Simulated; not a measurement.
Reactions of `BCB[SiH2]F`.

Calculated with an electronic-structure code (gas phase, PBE0-D4/def2-TZVP geometries, no zero-point term in ΔE). CCSD(T)/CBS adds triple-zeta CCSD(T) − MP2 to the extrapolated MP2 energy (def2 sets, frozen cores). This one scheme is used for every species. DFT in def2-TZVPP. Triplets are unrestricted, without spin–orbit coupling. Elements past krypton have def2 core potentials. For I, Sn outer-core shells are correlated without core-valence functions, which leaves a few kJ/mol of doubt a bond. One conformer a species, not always the lowest. Close contacts that the SMILES don't draw, and that count in the energies: B···O 1.95 Å in `O=CB[SiH2]F`.

```tsv
reaction	B2PLYP (kJ/mol)	ωB97X-V (kJ/mol)	MP2/CBS(def2) (kJ/mol)	PBE0-D4 (kJ/mol)
`BCB[SiH2]F` → `BB[SiH2]F` + `[CH2]` (triplet)	478	496	510	482
`BCB[SiH2]F` + H₂S → `BCBS` + `F[SiH3]`	-121	-114	-127	-114
`BCB[SiH2]F` + `C=O` → `O=CB[SiH2]F` + `BC`	13	17	17	14
`BCB[SiH2]F` + HI → `F[SiH2]I` + `BCB`	-107	-103	-122	-101
`BCB[SiH2]F` + H–F → `BCBF` + `F[SiH3]`	-181	-174	-169	-161
`BCB[SiH2]F` + `CC` → `BCBCC` + `F[SiH3]`	-22	-21	-28	-16
`BCB[SiH2]F` + `N=CF` → `F/C=N/[SiH2]F` + `BCB`	-92	-86	-97	-77
`BCB[SiH2]F` + `C=N` → `BCN=C` + `B[SiH2]F`	80	79	86	85
`BCB[SiH2]F` + SiH₄ → `F[SiH2]B[SiH3]` + `BC`	35	32	40	30
`BCB[SiH2]F` + `[SnH4]` → `F[SiH2][BH][SnH3]` + `BC`	22	24	17	23
```

**Question.** Give the CCSD(T)/CBS values in the same order. (Best estimate.)

**Answer.** The calculation gave: 490, -117, 18, -108, -166, -22, -86, 84, 33, 16 kJ/mol.

Largest T1 diagnostic: 0.019, for `O=CB[SiH2]F`.

Wall-clock times of runs on species here (2 to 15 atoms): PBE0-D4/def2-TZVPP single point (25 runs), 0.15 to 9.6 s each; wB97X-V/def2-TZVPP single point (25 runs), 0.4 to 25 s each; CCSD(T)/def2-TZVPP single point (25 runs), 0.25 s to 13 min each; PBE0-D4/def2-TZVP vibrational analysis (24 runs), 1.2 s to 5.5 min each. They ran on 2 to 4 threads of various AMD EPYC, Arm Neoverse and Intel Xeon processors (where recorded). Some hosts were shared with other jobs. The program was a development build.
